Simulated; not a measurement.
Q: U2+, configuration [Rn] 5f4 (the NIST ground configuration). Method: Dirac Kohn-Sham, LDA (Slater exchange, VWN5 correlation), spin-unpolarised, spherical densities, point nucleus; open shells fill j = l - 1/2 first; computed with a radial shooting solver on a logarithmic mesh with Libxc functionals.

Spin-orbit splittings of the eigenvalues, e(l+1/2) - e(l-1/2), with zeta = 2 splitting/(2l+1) and mean radii in bohr:

shell  occ.  splitting (eV)  zeta (eV)  <r> j=l-1/2  <r> j=l+1/2
2p        6            3826       2551      0.04577      0.05601
3p        6           881.4      587.6       0.1383       0.1567
3d       10           178.9      71.55       0.1351       0.1405
4p        6           230.0      153.4       0.3184       0.3552
4d       10           42.29      16.92       0.3518       0.3628
4f       14           11.02      3.147       0.3522       0.3576
5p        6           54.64      36.43       0.6948       0.7751
5d       10           8.043      3.217       0.8710       0.9000
5f        4          0.7659     0.2188        1.530        1.584
6p        6           8.592      5.728        1.670        1.913
6d        0          0.6109     0.2444        2.789        2.897
6f        0         0.03129   0.008940        7.199        7.282
7p        0               ?          ?        4.203        4.693

Estimate the 7p splitting.

A: 1.318 eV (zeta = 0.8787 eV).

The calculation behind this took 0.31 s on one thread (processor not recorded).
